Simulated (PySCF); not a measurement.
**Electronic absorption of C4H4F3P**

Compound: C4H4F3P.
SMILES: `C=C/P=C\C(F)(F)F`

Level of theory: TDDFT wB97X-D/def2-SVPD, vertical, gas phase, core orbitals frozen in the response in PySCF 2.14.0, density-fitted response routines. The structure is a single GFN2-xTB conformer in the gas phase; no vibrational or solvent corrections. Torsions of this conformer, `[CH2:1]=[CH:2]/[P:3]=[CH:4]\[C:5]([F:6])([F:7])[F:8]`: C1–C2–P3–C4 -79°, P3–C4–C5–F6 71°.

| state | E (eV) | λ (nm) | f | main configurations (H = HOMO, L = LUMO) |
| --- | --- | --- | --- | --- |
| S1 | 4.13 | 300.3 | 0.013 | H→L (92%) |
| S2 | 5.24 | 236.6 | 0.025 | H-2→L (79%), H-1→L (14%) |
| S3 | 5.54 | 223.7 | 0.202 | H-1→L (77%), H-2→L (16%) |
| S4 | 6.45 | 192.1 | 0.140 | H→L+1 (79%), H-2→L+1 (14%) |
| S5 | 6.67 | 185.8 | 0.0035 | H-1→L+1 (93%) |
| S6 | 6.76 | 183.5 | 0.0064 | H-3→L (87%) |
| S7 | 7.43 | 166.8 | 0.194 | H-2→L+1 (71%), H→L+1 (13%) |
| S8 | 7.66 | 161.9 | 0.014 | H→L+2 (69%), H→L+3 (17%) |

Triplets, Tamm–Dancoff:

```
state  E (eV)  λ (nm)  main configurations (H = HOMO, L = LUMO)
   T1    2.84   436.6                    H-1→L (82%), H→L (14%)
   T2    3.34   370.7        H→L (72%), H-1→L (16%), H-2→L (8%)
   T3    4.34   285.9                H→L+1 (69%), H-2→L+1 (18%)
```

The lowest singlet lies at 4.13 eV (300 nm, ultraviolet) and is weak; its leading configuration is HOMO→LUMO (92%). The most intense listed level is S3 at 5.54 eV (224 nm, f = 0.202), 1.41 eV above S1. Löwdin shares by element: HOMO carbon 56% or more, phosphorus 33%; LUMO phosphorus 44%, carbon 44% or more. Orbital energies (eV): HOMO-3 -12.49, HOMO-2 -10.89, HOMO-1 -10.14, HOMO -9.67, LUMO -0.80, LUMO+1 1.10, LUMO+2 2.42. Weighted by f, the mean energy of these states is 6.39 eV. Of the 8 states listed, 6 reach f = 0.01 and none stays under 0.0005. Singlets were solved by full linear response, triplets in the Tamm–Dancoff approximation.

Run time: the TDDFT wB97X-D/def2-SVPD run behind this (12 atoms in its input) needed 37 s on one thread of Arm Neoverse V1, with a peak memory of 0.86 GiB. The host was shared, so the time is rough.
